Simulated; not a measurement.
Relaxation path of Ga3O2 (start arrangement: planar ring, atoms in the order O-Ga-O-Ga-Ga). Method: PBE-D3(BJ)/def2-TZVP, unrestricted.

```xyz
5

O      1.7702     0.0000     0.0000
Ga     0.5470     1.6835     0.0000
O     -1.4321     1.0405     0.0000
Ga    -1.4321    -1.0405     0.0000
Ga     0.5470    -1.6835     0.0000
```
Charge 0, spin multiplicity 2.

Energy above the end point at the optimiser's evaluations (trial steps that it rejected included):

```
evaluation | kcal/mol
        1 | ############################## 86.84
        2 | ######### 26.79
        3 | #### 11.21
        4 | ## 5.48
        5 | # 3.48
        6 | # 2.51
        7 | # 1.60
        8 |  0.96
        9 |  0.50
       10 |  0.21
       11 |  0.27
       12 |  0.12
       13 |  0.07
       14 |  0.06
       15 |  0.02
       16 |  0.01
       17 |  0.00
       18 |  0.00
```

Distances along the way (Å):

```tsv
evaluation	Ga4–Ga5
1	2.08
4	3.10
7	4.23
11	5.72
14	5.89
18	6.02
```

Outcome: the atoms rearrange to a network that is a bent chain Ga–O–Ga–O–Ga; very flat minimum (lowest mode 16 cm⁻¹; its symmetry is not resolved) (C2v). The multiplicity was held at 2; other spin states were not compared, and one may lie lower. <S²> = 0.75.
